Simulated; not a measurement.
Reaction (ligand exchange at a B–C bond): `CC#CB(S)Cl` + H₂S → `SB(S)Cl` + `C#CC`

Isolated molecules relaxed with PBE0-D4/def2-TZVP; ΔE leaves out vibrations. CBS: MP2 limit from def2 TZ/QZ plus the TZ coupled-cluster correction, frozen cores. This one scheme is used for every species. Functionals use def2-TZVPP. B3LYP here is the variant with VWN-RPA as its local correlation; programs differ in this. One conformer a species, not always the lowest.

```
             level  ΔE (kJ/mol)
          B3LYP-D4         -6.6
           ωB97M-V        -12.7
            B2PLYP         -7.8
              PBE0        -10.7
             B3LYP         -5.0
     HF/def2-TZVPP         -7.3
SCS-MP2/def2-QZVPP        -11.4
    CCSD/CBS(def2)        -13.2
```

Problem. What does CCSD(T)/CBS give? (Best estimate.)

Solution. Computed: -13.5 kJ/mol. The listed levels differ from it by 6.9, 0.8, 5.7, 2.8, 8.5, 6.2, 2.1, 0.3 kJ/mol.

Largest T1 diagnostic among the species: 0.013.

In def2-TZVPP, CCSD(T) changes the Hartree–Fock value by −3.4 kJ/mol (the triples alone add −0.2 kJ/mol) and MP2 changes it by −4.3 kJ/mol.

CCSD(T)/CBS has its own doubt, a few kJ/mol and more with outer-core shells, so smaller differences from it don't rank the levels.

Wall-clock times of runs on species here (3 to 10 atoms): PBE0-D4/def2-TZVPP single point (4 runs), 0.25 to 3.5 s each; PBE0-D4/def2-TZVP vibrational analysis (3 runs), 2.9 to 47 s each. They ran on 2 to 4 threads of Arm Neoverse V1 (where recorded). Some hosts were shared, so the times are rough. The program was a development build.
